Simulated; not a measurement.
Polarisabilities and homonuclear dispersion coefficients (atomic units). All-electron calculation, scalar-relativistic Kohn-Sham, PBE, spin-polarised, spherical densities, finite nucleus; open shells are filled with parallel spins first (spin-orbit coupling, left out, can overturn this in heavy ions); Fermi nuclear charge, rms radius of each element as measured or else 0.836 A^(1/3) + 0.57 fm. Program: a radial shooting solver on a logarithmic mesh with Libxc functionals. Response by self-consistent Sternheimer equations with the Hartree and adiabatic LDA kernel, the relativistic mass of each level held fixed and spin-orbit coupling left out. For heavy and open-shell atoms this level of theory can miss by tens of per cent. "Uncoupled" leaves out the induced potential. Quadrupole and octupole values are given only where no p, d or f shell is open.

[
 {"species": "P2+", "configuration": "[Ne] 3s2 3p1", "alpha1 (bohr^3)": "9.052", "alpha1, uncoupled": "15.23", "alpha2 (bohr^5)": "-", "alpha3 (bohr^7)": "-", "C6": "32.43", "C8": "-", "recommended alpha1": "-"},
 {"species": "Ar", "configuration": "[Ar]", "alpha1 (bohr^3)": "12.01", "alpha1, uncoupled": "17.92", "alpha2 (bohr^5)": "61.99", "alpha3 (bohr^7)": "708.1", "C6": "70.19", "C8": "1900", "recommended alpha1": "11.083 +/- 0.007"},
 {"species": "Cr+", "configuration": "[Ar] 3d5", "alpha1 (bohr^3)": "15.19", "alpha1, uncoupled": "18.59", "alpha2 (bohr^5)": "-", "alpha3 (bohr^7)": "-", "C6": "57.38", "C8": "-", "recommended alpha1": "-"},
 {"species": "Pb3+", "configuration": "[Xe] 4f14 5d10 6s1", "alpha1 (bohr^3)": "8.381", "alpha1, uncoupled": "14.17", "alpha2 (bohr^5)": "23.69", "alpha3 (bohr^7)": "145.1", "C6": "47.46", "C8": "720.4", "recommended alpha1": "-"},
 {"species": "Yb2+", "configuration": "[Xe] 4f14", "alpha1 (bohr^3)": "7.924", "alpha1, uncoupled": "20.15", "alpha2 (bohr^5)": "20.38", "alpha3 (bohr^7)": "274.1", "C6": "37.55", "C8": "537.8", "recommended alpha1": "-"},
 {"species": "No", "configuration": "[Rn] 5f14 7s2", "alpha1 (bohr^3)": "109.2", "alpha1, uncoupled": "187.0", "alpha2 (bohr^5)": "2150", "alpha3 (bohr^7)": "47690", "C6": "1471", "C8": "142900", "recommended alpha1": "110 +/- 6"},
 {"species": "Ca+", "configuration": "[Ar] 4s1", "alpha1 (bohr^3)": "71.27", "alpha1, uncoupled": "88.46", "alpha2 (bohr^5)": "1719", "alpha3 (bohr^7)": "10160", "C6": "497.6", "C8": "35250", "recommended alpha1": "-"},
 {"species": "Fm", "configuration": "[Rn] 5f12 7s2", "alpha1 (bohr^3)": "117.6", "alpha1, uncoupled": "206.9", "alpha2 (bohr^5)": "-", "alpha3 (bohr^7)": "-", "C6": "1650", "C8": "-", "recommended alpha1": "113 +/- 20"}
]

Recommended values: Schwerdtfeger and Nagle, table of static dipole polarisabilities (2023 update), measured or computed.

Run times: 8 timed runs behind this took 0.33 to 1.9 s of wall time each (median 0.8 s), on one thread (processor not recorded).
